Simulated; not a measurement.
Reactions of `O=CC(O)F`.

Isolated molecules relaxed with PBE0-D4/def2-TZVP; ΔE leaves out vibrations. CCSD(T)/CBS adds triple-zeta CCSD(T) − MP2 to the extrapolated MP2 energy (def2 sets, frozen cores). This one scheme is used for every species, atoms too. Open shells (•) are unrestricted, without spin–orbit coupling. Spin–orbit coupling would lower the free atoms: a little for C, F, O. def2 core potentials past Kr. Bonds to Te are less sure, by a few kJ/mol each and by 10 to 20 or more in all where they break to atoms, as the def2 sets lack core-valence functions. Each species was taken in one conformer, which may not be the lowest.

```json
{"reaction": "`O=CC(O)F` → `[CH]F` + `O=CO`", "CCSD/CBS(def2) (eV)": "3.22", "CCSD(T)/CBS(def2) (eV)": "3.24"}
{"reaction": "`O=CC(O)F` + `[SiH3]S` → `OC(F)S[SiH3]` + `C=O`", "CCSD/CBS(def2) (eV)": "0.40", "CCSD(T)/CBS(def2) (eV)": "0.37"}
{"reaction": "`O=CC(O)F` + H₂ → `O=CCO` + H–F", "CCSD/CBS(def2) (eV)": "-0.86", "CCSD(T)/CBS(def2) (eV)": "-0.82"}
{"reaction": "`O=CC(O)F` + H–F → `OC(F)F` + `C=O`", "CCSD/CBS(def2) (eV)": "0.17", "CCSD(T)/CBS(def2) (eV)": "0.20"}
{"reaction": "`O=CC(O)F` + NH₃ → `NC=O` + `OCF`", "CCSD/CBS(def2) (eV)": "-0.46", "CCSD(T)/CBS(def2) (eV)": "-0.44"}
{"reaction": "`O=CC(O)F` + H₂Te → `O=CC(F)[TeH]` + H₂O", "CCSD/CBS(def2) (eV)": "-0.08", "CCSD(T)/CBS(def2) (eV)": "-0.12"}
{"reaction": "`O=CC(O)F` + CH₃OH → `COC(O)C=O` + H–F", "CCSD/CBS(def2) (eV)": "-0.21", "CCSD(T)/CBS(def2) (eV)": "-0.23"}
{"reaction": "`O=CC(O)F` + H₂S → `O=CC(F)S` + H₂O", "CCSD/CBS(def2) (eV)": "0.08", "CCSD(T)/CBS(def2) (eV)": "0.05"}
{"reaction": "`O=CC(O)F` + H₂ → `C=O` + `OCF`", "CCSD/CBS(def2) (eV)": "-0.31", "CCSD(T)/CBS(def2) (eV)": "-0.25"}
{"reaction": "`O=CC(O)F` → 2 C• + F• + 3 H• + 2 O•", "CCSD/CBS(def2) (eV)": "33.46", "CCSD(T)/CBS(def2) (eV)": "34.19"}
```

Largest T1 diagnostic: 0.018, for `[CH]F`.

Wall-clock times of runs on species here (2 to 12 atoms): PBE0-D4/def2-TZVP relaxation (20 runs), 0.15 to 58 s each; PBE0-D4/def2-TZVP vibrational analysis (19 runs), 0.15 s to 2.7 min each. They ran on 2 to 4 threads of various AMD EPYC and Arm Neoverse processors (where recorded). Some hosts were shared, and the program was a development build.
